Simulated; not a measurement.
Mean bond length (Å) of eight silicon and germanium compounds: PBE-D3(BJ) beside PBE0-D3(BJ), computed with an electronic-structure code for isolated molecules in the bases named; differences from unrounded values. The eight are the first of their class met in an unordered collection, after screening for sound electronic states; none was chosen by its value. Each level has its own optimised geometry.

```tsv
molecule	basis	PBE0-D3(BJ)	PBE-D3(BJ)	difference
silylarsine (AsH₅Si), SMILES [SiH3][AsH2]	def2-TZVP	1.645	1.657	0.012
CH₈Ge₂, SMILES [CH3][GeH2][GeH3]	def2-SVP	1.539	1.550	0.011
CH₂ClF₃Si, SMILES FC(F)(F)[SiH2]Cl	def2-SVP	1.567	1.582	0.015
C₄H₅FSi, SMILES C#C/C(F)=C/[SiH3]	def2-SVP	1.384	1.394	0.010
CH5F3Si2, SMILES F[SiH2]C[SiH](F)F	def2-SVP	1.525	1.537	0.012
CH6O3Si2, SMILES O=CO[SiH2][SiH2]O	def2-SVP	1.485	1.498	0.013
C3H8O2Si, SMILES [SiH2]1OC[C@H](O)C1	def2-SVP	1.352	1.363	0.011
Si(H)2(OMe)(SMe) (C₂H₈OSSi), SMILES CO[SiH2]SC	def2-SVP	1.384	1.396	0.012
```

PBE-D3(BJ) lies below PBE0-D3(BJ) in 0 and above it in 8 of the eight; the mean signed difference is 0.012 and the largest 0.015 Å.
